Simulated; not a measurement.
Reactions of `C=CC#C[SeH]`.

Computed with an electronic-structure code on PBE0-D4/def2-TZVP structures; ΔE is electronic, products minus reactants. CCSD(T)/CBS adds triple-zeta CCSD(T) − MP2 to the extrapolated MP2 energy (def2 sets, frozen cores). This one scheme is used for every species. DFT in def2-TZVPP. B3LYP here is the variant with VWN-RPA as its local correlation; programs differ in this. Elements past krypton have def2 core potentials. For Se, Te outer-core shells are correlated without core-valence functions, which leaves a few kJ/mol of doubt a bond. Scalar relativity is left out up to krypton. One conformer a species, not always the lowest.

```json
{"reaction": "`C=CC#C[SeH]` + H₂Se → `[SeH][SeH]` + `C#CC=C`", "PBE-D4 (kJ/mol)": "-35", "ωB97X-V (kJ/mol)": "-38", "B3LYP-D4 (kJ/mol)": "-41", "CCSD(T)/CBS(def2) (kJ/mol)": "-39"}
{"reaction": "`C=CC#C[SeH]` + HCl → `C=CCl` + `C#C[SeH]`", "PBE-D4 (kJ/mol)": "60", "ωB97X-V (kJ/mol)": "50", "B3LYP-D4 (kJ/mol)": "58", "CCSD(T)/CBS(def2) (kJ/mol)": "53"}
{"reaction": "`C=CC#C[SeH]` + `[SiH3][TeH]` → `[SeH][SiH2][TeH]` + `C#CC=C`", "PBE-D4 (kJ/mol)": "-93", "ωB97X-V (kJ/mol)": "-98", "B3LYP-D4 (kJ/mol)": "-96", "CCSD(T)/CBS(def2) (kJ/mol)": "-106"}
{"reaction": "`C=CC#C[SeH]` + `[AlH3]` → `[AlH2][SeH]` + `C#CC=C`", "PBE-D4 (kJ/mol)": "-159", "ωB97X-V (kJ/mol)": "-166", "B3LYP-D4 (kJ/mol)": "-163", "CCSD(T)/CBS(def2) (kJ/mol)": "-175"}
{"reaction": "`C=CC#C[SeH]` + `[SiH3][TeH]` → `C=C[Te][SiH3]` + `C#C[SeH]`", "PBE-D4 (kJ/mol)": "44", "ωB97X-V (kJ/mol)": "36", "B3LYP-D4 (kJ/mol)": "40", "CCSD(T)/CBS(def2) (kJ/mol)": "28"}
{"reaction": "`C=CC#C[SeH]` + `C=C[SiH3]` → `C=C([SiH3])[SeH]` + `C#CC=C`", "PBE-D4 (kJ/mol)": "-2", "ωB97X-V (kJ/mol)": "-4", "B3LYP-D4 (kJ/mol)": "-4", "CCSD(T)/CBS(def2) (kJ/mol)": "-9"}
{"reaction": "`C=CC#C[SeH]` + `C=N` → `N=C[SeH]` + `C#CC=C`", "PBE-D4 (kJ/mol)": "-16", "ωB97X-V (kJ/mol)": "-14", "B3LYP-D4 (kJ/mol)": "-15", "CCSD(T)/CBS(def2) (kJ/mol)": "-15"}
{"reaction": "`C=CC#C[SeH]` + `BF` → `FB[SeH]` + `C#CC=C`", "PBE-D4 (kJ/mol)": "-109", "ωB97X-V (kJ/mol)": "-110", "B3LYP-D4 (kJ/mol)": "-107", "CCSD(T)/CBS(def2) (kJ/mol)": "-115"}
```

Largest T1 diagnostic: 0.013, for `BF`.

Wall times of runs on species here (2 to 10 atoms): PBE-D4/def2-TZVPP single point (18 runs), 0.25 to 2.8 s each; PBE0-D4/def2-TZVPP single point (18 runs), 0.2 to 6 s each; B3LYP-D4/def2-TZVPP single point (18 runs), 0.25 to 6.5 s each; PBE0-D4/def2-TZVP relaxation (18 runs), 0.65 to 43 s each; CCSD(T)/def2-TZVPP single point (18 runs), 0.25 s to 2.8 min each; PBE0-D4/def2-TZVP vibrational analysis (16 runs), 1.5 to 80 s each. They ran on 2 to 4 threads of various AMD EPYC, Arm Neoverse and Intel Xeon processors (where recorded). Some hosts were shared with other jobs. The program was a development build.
